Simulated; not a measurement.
Two isomers of CH7FGeSi: A = `F[SiH2][CH2][GeH3]`, B = `F[CH]([SiH3])[GeH3]`.

Gas-phase electronic energies from the program, PBE0-D4/def2-TZVP geometries. CCSD(T)/CBS is the MP2 limit (def2-TZVPP, def2-QZVPP) plus CCSD(T) − MP2 in def2-TZVPP, frozen cores. Functionals use def2-TZVPP. B3LYP here is the variant with VWN-RPA as its local correlation; programs differ in this. For Ge outer-core shells are correlated without core-valence functions, which leaves a few kJ/mol of doubt a bond. Scalar relativity is left out up to krypton. Each species was taken in one conformer, which may not be the lowest.

A:

```xyz
11

F    -0.489   -1.502    2.496
Si   -0.840   -0.756    1.120
C     0.701   -0.097    0.340
Ge    0.390    0.833   -1.361
H    -1.498   -1.751    0.236
H    -1.784    0.343    1.442
H     1.400   -0.917    0.149
H     1.191    0.605    1.021
H     1.730    1.331   -1.926
H    -0.542    2.036   -1.141
H    -0.260   -0.124   -2.374
```

B:

```xyz
11

F     0.912    0.321    1.705
C     0.113   -0.278    0.720
Si   -1.368    0.837    0.349
Ge    1.250   -0.673   -0.854
H    -0.240   -1.236    1.121
H    -0.898    2.123   -0.227
H    -2.225    0.133   -0.641
H    -2.144    1.100    1.588
H     2.451   -1.517   -0.405
H     1.736    0.644   -1.477
H     0.412   -1.455   -1.879
```

(1) Which isomer does CCSD(T)/CBS put lower? Give the gap. (Best estimate.)

(2) Give E(B) − E(A) in kcal/mol with B2PLYP, CCSD/def2-TZVPP, CCSD(T)/def2-TZVPP, PBE-D4, PBE0-D4, B3LYP-D4, HF/def2-TZVPP. (Best estimate.)

Largest T1 diagnostic: 0.012.

Results:

(1) The calculation gave: A, by 64.6 kcal/mol.

(2) The program gave: B2PLYP 63.5, CCSD/def2-TZVPP 64.4, CCSD(T)/def2-TZVPP 63.8, PBE-D4 58.4, PBE0-D4 61.3, B3LYP-D4 61.0, HF/def2-TZVPP 65.3. None reverses the order clearly.

From PBE to PBE0 (25 % exact exchange), in def2-TZVPP and without D4, E(B) − E(A) moves by +2.8 kcal/mol.

Wall times of runs on species here (11 atoms): PBE-D4/def2-TZVPP single point (2 runs), 2.5 to 2.7 s each; PBE0-D4/def2-TZVPP single point (2 runs), 2.7 to 3.6 s each; B3LYP-D4/def2-TZVPP single point (2 runs), 4.1 to 5.5 s each; MP2/def2-QZVPP single point (2 runs), 21 to 27 s each; PBE0-D4/def2-TZVP vibrational analysis, 2.2 min; CCSD(T)/def2-TZVPP single point (2 runs), 1.8 to 3.6 min each. They ran on 4 threads of Arm Neoverse V1 (where recorded). Some hosts were shared, so the times are rough. The program was a development build.
